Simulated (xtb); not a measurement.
The aim was a calculation of H2Ga, charge +1, singlet, geometry from GFN2-xTB (such geometries of metal compounds can be far from the true shape) with GFN2-xTB in xtb.

Here is a job for xtb.
```
$ xtb mol.xyz --gfn 2 --chrg 1 --uhf 0 --json

# file mol.xyz
4

Ga    0.00000000    0.00000000    0.00000000
H    -0.00000000   -0.00000000   -1.56355402
H     0.00000000    0.00000000    1.56355402
H     0.00000000    0.00000000    1.56355402
```

It wrote (shortened):

```
   ID    Z sym.   atoms
    1   31 Ga     1
    2    1 H      2-4

           -------------------------------------------------
          |                Calculation Setup                |
           -------------------------------------------------

########################################################################
[ERROR] Program stopped due to fatal error
-3- Some atoms in the start geometry are *very* close
-2- XTB REFUSES TO CONTINUE WITH THIS CALCULATION!
-1- Found *very* short distance of  0.000E+00 for H3-H4
########################################################################
```

**Question.** Find the mistake and give the fix.

**Answer.** The line of atom 3 was pasted twice. The program stops before any SCF cycle: `-1- Found *very* short distance of  0.000E+00 for H3-H4`. Mend: delete the second copy.
```diff
 # file mol.xyz
-4
+3
-H     0.00000000    0.00000000    1.56355402
```
The mended run converges to -1.69362 Eh.
